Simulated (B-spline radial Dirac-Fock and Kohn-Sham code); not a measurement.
Auger decay of the 3p3/2 hole in Ac⁷⁺

System: Ac⁷⁺ in the configuration [Xe] 4f14 5d10 6s2 6p2.

The run's input, task.json:

```json
{"items": [{
  "Z": 89,
  "q": 7,
  "cfg": [[1, 0, 2], [2, 0, 2], [2, 1, 6], [3, 0, 2], [3, 1, 6], [3, 2, 10], [4, 0, 2], [4, 1, 6], [4, 2, 10], [4, 3, 14], [5, 0, 2], [5, 1, 6], [5, 2, 10], [6, 0, 2], [6, 1, 2]],
  "A": 227,
  "rrms": 5.6697,
  "do": ["binding", "quiet", "decay"],
  "holes": ["K", "L1", "L2", "L3", "M1", "M2", "M3", "M4", "M5", "N1", "N2", "N3", "N4", "N5", "N6", "N7"]
}]}
```

Command: `python xray_run.py task.json out`

Calculated with a B-spline atomic structure program, using one-electron (LDA, Dirac) transition rates at Dirac-Fock energies. Kinetic energies are configuration averages from the vacuum level; the two-hole energies are estimated from single-hole states.

```csv
transition,kinetic energy (eV),width (meV),share (%)
M3-M4N6,95.73,202,2.0
M3-M4N7,102.9,291,2.9
M3-M5N6,244.2,2610,25.9
M3-M5N7,254.9,3180,31.6
M3-M4O3,258.6,129,1.3
M3-M5O1,302.7,280,2.8
M3-M5O2,364.4,288,2.9
M3-M5O3,409.2,319,3.2
M3-M5O4,503.4,103,1.0
M3-M5O5,510.4,152,1.5
M3-M5P1,565.1,63.1,0.6
M3-N1N3,1588.6,78.6,0.8
M3-N2N3,1739.5,99.5,1.0
M3-N3N3,1931.3,127,1.3
M3-N3N4,2180.4,191,1.9
M3-N3N5,2218.9,247,2.5
M3-N2N7,2359.6,63.5,0.6
M3-N3N6,2544.0,183,1.8
M3-N3N7,2553.6,210,2.1
M3-N3O3,2702.4,47.3,0.5
M3-N4N7,2801.4,58.1,0.6
M3-N5N6,2828.7,47.2,0.5
M3-N6N7,3165.2,214,2.1
M3-N7N7,3174.8,85.0,0.8
```

Coster-Kronig rates are the weakest part of this model and often come out 1.5 to 2.5 times too large. The listed channels hold 92 % of the non-radiative rate. Summed by principal shells, of 10.1 eV in all: MMN 62.5 %, MNN 17.9 %, MMO 14.0 %, MNO 3.8 %, MMP 1.3 %, MOO 0.2 %.
